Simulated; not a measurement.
Two isomers of C4H6Zn: A = `C=[C]1C[CH2][Zn]1`, B = `C=[CH][Zn][CH]=C`.

Computed with an electronic-structure code on PBE0-D4/def2-TZVP structures; ΔE is electronic, products minus reactants. CBS: MP2 limit from def2 TZ/QZ plus the TZ coupled-cluster correction, frozen cores. DFT in def2-TZVPP. B3LYP here is the variant with VWN-RPA as its local correlation; programs differ in this. Scalar relativity is left out up to krypton. Each species was taken in one conformer, which may not be the lowest.

A:

Z-matrix (Å, degrees):
```
C
C 1 1.551
Zn 1 2.380 2 56.0
C 1 1.543 2 113.3 3 1.3
H 1 1.095 2 107.6 3 -120.3
H 1 1.095 2 107.7 3 123.1
C 2 1.321 1 126.5 3 -179.2
H 4 1.088 1 114.4 2 113.9
H 4 1.088 1 114.5 2 -117.6
H 7 1.091 2 122.6 1 -0.0
H 7 1.085 2 121.3 1 -180.0
```

B:

```xyz
11

C     2.576    0.214   -0.960
C     1.674   -0.753   -0.782
Zn   -0.158   -0.436   -0.281
C    -1.979   -0.086    0.242
C    -2.327    0.472    1.402
H     2.338    1.268   -0.836
H     3.607    0.005   -1.241
H     2.032   -1.772   -0.935
H    -2.800   -0.344   -0.429
H    -3.365    0.661    1.670
H    -1.597    0.772    2.150
```

(1) Which is lower in electronic energy at CCSD(T)/CBS, and by how much? (Estimate.)

(2) Give E(B) − E(A) in kcal/mol with CCSD(T)/def2-TZVPP, B3LYP, ωB97M-V, PBE-D4, HF/def2-TZVPP, r2SCAN-D4, CCSD/def2-TZVPP. (An estimate is asked.)

Largest T1 diagnostic: 0.017.

Answers

(1) The calculation gave: B, by 22.5 kcal/mol.

(2) Computed: CCSD(T)/def2-TZVPP -22.5, B3LYP -25.0, ωB97M-V -23.6, PBE-D4 -17.5, HF/def2-TZVPP -33.6, r2SCAN-D4 -19.7, CCSD/def2-TZVPP -24.4. None reverses the order clearly.

In def2-TZVPP, CCSD(T) changes the Hartree–Fock value by +11.1 kcal/mol (the triples alone add +2.0 kcal/mol) and MP2 by +12.8 kcal/mol. From PBE to PBE0 (25 % exact exchange), in def2-TZVPP and without D4, E(B) − E(A) moves by −1.1 kcal/mol.

Wall times of runs on species here (11 atoms): B97M-V/def2-TZVPP single point, 12 s on 4 threads; PBE0-D4/def2-TZVPP single point (2 runs), 3.8 to 24 s each on 2 to 4 threads, plus one NVIDIA H100 GPU for one of the runs; wB97M-V/def2-TZVPP single point (2 runs), 15 to 27 s each on 2 to 4 threads, plus one NVIDIA H100 GPU for one of the runs; PBE0-D4/def2-TZVP vibrational analysis, 3.4 min on 4 threads. They ran on AMD EPYC 7R13 or Arm Neoverse V1. The hosts and some GPUs were shared with other jobs. The program was a development build.
